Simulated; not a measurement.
Values are calculated unless marked as measured or tabulated.
Ac3+, configuration [Rn] (the NIST ground configuration). Level of theory: scalar-relativistic Kohn-Sham, LDA (Slater exchange, Perdew-Wang correlation), spin-polarised, spherical densities, finite nucleus; Fermi nuclear charge, rms radius 5.6697 fm (a radial shooting solver on a logarithmic mesh with Libxc functionals).

Unscreened Slater integrals over Kohn-Sham orbitals (hartree). They are taken over the spin-up orbitals.

integral      value
F0(6p,6p)   0.46820
F2(6p,6p)   0.25722
F0(6p,6s)   0.50823
G1(6p,6s)   0.32021
F0(6p,5d)   0.56893
F2(6p,5d)   0.19247
G1(6p,5d)  0.060606
G3(6p,5d)  0.056905
F0(6p,5p)   0.58238
F2(6p,5p)   0.16284
G0(6p,5p)  0.028319
G2(6p,5p)  0.038943
F0(6s,6s)   0.56666
F0(6s,5d)   0.66574
G2(6s,5d)   0.12105
F0(6s,5p)   0.68672
G1(6s,5p)  0.059828
F0(5d,5d)   0.93645
F2(5d,5d)   0.49629
F4(5d,5d)   0.33697
F0(5d,5p)    1.0126
F2(5d,5p)   0.52691
G1(5d,5p)   0.65458
G3(5d,5p)   0.41190
F0(5p,5p)    1.1159
F2(5p,5p)   0.60237

The calculation behind this took 0.38 s of wall time on one thread (processor not recorded).
